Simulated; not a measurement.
Molecular dynamics of CH$_{7}$BSSi

Input:

```yaml
crystal:
  periodic: [false, false, false]
  atoms:
    - { symbol: B, position_ang: [-0.60828, 1.856448, -0.335104] }
    - { symbol: Si, position_ang: [0.062833, 0.022834, -0.511525] }
    - { symbol: C, position_ang: [0.700229, -0.717333, 1.107971] }
    - { symbol: S, position_ang: [-1.464425, -1.208955, -1.37394] }
    - { symbol: H, position_ang: [-1.327604, 2.326544, -1.146299] }
    - { symbol: H, position_ang: [-0.299767, 2.547444, 0.572896] }
    - { symbol: H, position_ang: [1.220661, 0.086049, -1.414731] }
    - { symbol: H, position_ang: [-0.09925, -0.79558, 1.863435] }
    - { symbol: H, position_ang: [1.115188, -1.727851, 0.953907] }
    - { symbol: H, position_ang: [1.500831, -0.087313, 1.531166] }
    - { symbol: H, position_ang: [-0.735015, -2.359488, -1.227075] }
basis:
  gaussian: { orbitals: STO-3G }
hamiltonian:
  xc: pbe
  dispersion: d4
md:
  timestep: 2.0
  n_steps: 120
  ensemble: nve
  temperature: 700.0
  initial_velocities: maxwell_boltzmann
  seed: 972940
```

Launched with:

```bash
$ dft run input.yaml --threads 1 --pin off --max-ram 2048MiB --backend cpu --events-out ev --progress --plain --runs-dir out
```

It starts from a relaxed structure.

Output, in part (step lines, the closing report, with atoms numbered from 0):

```
md step     0: t =     0.00 fs  T =   700.0 K  F+E_penalty+E_count = -20295.39215129 eV  E_kin = 0.814338 eV  conserved = -20294.57781330 eV  (21 SCF iters)
[... lines left out ...]
Total energy: -20294.96471595 eV, -745.8261968899 hartree
Atom 0 at    -0.572298     1.848835    -0.300332 Å, force     0.681791     0.385905    -1.436313 eV/Å
Atom 1 at     0.054845     0.026018    -0.550904 Å, force     2.087103     0.307493    -1.219402 eV/Å
Atom 2 at     0.654220    -0.708470     1.082860 Å, force    -0.949061     1.840861    -0.702782 eV/Å
Atom 3 at    -1.461416    -1.221321    -1.319150 Å, force     0.151213    -0.842787    -0.685214 eV/Å
Atom 4 at    -0.383858     2.733588    -1.107224 Å, force    -0.248055    -0.614212     0.671356 eV/Å
Atom 5 at    -1.099150     2.067817     0.692368 Å, force    -0.670066     0.568888     0.899894 eV/Å
Atom 6 at     1.291281    -0.046292    -1.534652 Å, force    -1.740246     0.117213     1.351529 eV/Å
Atom 7 at    -0.128280    -0.665675     1.851334 Å, force    -0.015195    -0.268793     0.086858 eV/Å
Atom 8 at     0.969966    -1.703650     0.864540 Å, force     0.734399    -1.342666     0.361494 eV/Å
Atom 9 at     1.456423    -0.031134     1.366451 Å, force     0.788503    -0.278868     0.609199 eV/Å
Atom 10 at    -0.442134    -2.084220    -1.718633 Å, force    -0.820384     0.126966     0.063380 eV/Å
Dipole moment:     0.142067    -0.048554     0.009043 e Å
```

The steps, from the saved trajectory:

```
time (fs)  T (K)  potential energy less start (eV)  conserved less start (meV/atom)
      0.0    700                             0.000                             0.00
      8.0    324                             0.504                             5.98
     16.0    188                             0.679                             7.56
     24.0    329                             0.493                             5.58
     32.0    466                             0.297                             2.27
     40.0    321                             0.485                             3.99
     48.0    222                             0.623                             6.11
     56.0    386                             0.402                             3.39
     64.0    371                             0.434                             4.65
     72.0    365                             0.437                             4.25
     80.0    206                             0.652                             6.99
     88.0    398                             0.409                             5.23
     96.0    449                             0.335                             3.90
    104.0    310                             0.480                             2.41
    112.0    189                             0.665                             6.38
    120.0    375                             0.427                             4.38
    128.0    398                             0.392                             3.74
    136.0    217                             0.615                             4.87
    144.0    322                             0.503                             5.73
    152.0    334                             0.493                             6.02
    160.0    387                             0.407                             3.94
    168.0    331                             0.481                             4.71
    176.0    323                             0.477                             3.51
    184.0    355                             0.453                             4.68
    192.0    385                             0.408                             3.74
    200.0    267                             0.557                             4.79
    208.0    186                             0.675                             7.00
    216.0    471                             0.313                             4.21
    224.0    436                             0.341                             3.13
    232.0    247                             0.596                             6.33
    240.0    382                             0.427                             5.23
```

The run went to its last step. The conserved energy wandered by up to 8.8 meV per atom (net 5.2 meV per atom), which is poor conservation. The temperature averaged 0.49 of the 700 K drawn at the start: a run that starts near a minimum puts about half its kinetic energy into the potential. A step of 2 fs is long for free X–H stretches (periods near 10 fs) and can bias their spread and the temperature. A run of 0.24 ps of so small a system gives no equilibrium averages. Limits of this set-up: minimal basis.

The same pairs are bonded in the first frame and the last. Pairs count as bonded within 1.25 times the sum of covalent radii (0.12 Å more for H–H).

Last frame:

```xyz
11
Properties=species:S:1:pos:R:3
B -0.572 1.849 -0.300
Si 0.055 0.026 -0.551
C 0.654 -0.709 1.083
S -1.461 -1.221 -1.319
H -0.384 2.734 -1.107
H -1.099 2.068 0.692
H 1.291 -0.046 -1.535
H -0.128 -0.666 1.851
H 0.970 -1.704 0.865
H 1.456 -0.031 1.367
H -0.442 -2.084 -1.719
```

Time of the run: 3.7 min on 1 CPU thread of a shared host.
